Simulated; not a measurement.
Reactions of H$_{5}$OPSSi, SMILES `OP([SiH3])S`.

Program: an electronic-structure code. Geometries: PBE0-D4/def2-TZVP. ΔE: electronic, gas phase. CCSD(T)/CBS is the MP2 limit (def2-TZVPP, def2-QZVPP) plus CCSD(T) − MP2 in def2-TZVPP, frozen cores. This one scheme is used for every species. Functionals use def2-TZVPP. B3LYP here is the variant with VWN-RPA as its local correlation; programs differ in this. def2 core potentials past Kr. For Ge, Sn outer-core shells are correlated without core-valence functions, which leaves a few kJ/mol of doubt a bond. Scalar relativity is left out up to krypton. One conformer a species, not always the lowest.

| reaction | CCSD(T)/CBS(def2) (kJ/mol) |
| --- | --- |
| `OP([SiH3])S` + `[OH][Sn][Cl]` → `[SiH3][O][Sn][Cl]` + `OPS` | ? |
| `OP([SiH3])S` + NH₃ → `N[SiH3]` + `OPS` | ? |
| `OP([SiH3])S` + `OC(F)(F)F` → `FC(F)(F)O[SiH3]` + `OPS` | -75 |
| `OP([SiH3])S` + `OB(Cl)Cl` → `[SiH3]OB(Cl)Cl` + `OPS` | -80 |
| `OP([SiH3])S` + `C=C=C[SiH3]` → `C=C=C[SiH2][SiH3]` + `OPS` | 7 |
| `OP([SiH3])S` + `[OH][Ge][Cl]` → `[SiH3][O][Ge][Cl]` + `OPS` | -87 |

(1) Fill in the missing values. (Estimate.)

Largest T1 diagnostic: 0.017, for `[OH][Sn][Cl]`.

## Answers

(1) The calculation gave: `OP([SiH3])S` + `[OH][Sn][Cl]` → `[SiH3][O][Sn][Cl]` + `OPS`: -103.5 kJ/mol; `OP([SiH3])S` + NH₃ → `N[SiH3]` + `OPS`: -31.6 kJ/mol.

Wall times of runs on species here (4 to 13 atoms): PBE0-D4/def2-TZVPP single point (14 runs), 0.46 to 5 s each; PBE0-D4/def2-TZVP vibrational analysis (13 runs), 7.5 s to 2.8 min each. They ran on 2 to 4 threads of various AMD EPYC and Arm Neoverse processors (where recorded). Some hosts were shared, so the times are rough. The program was a development build.
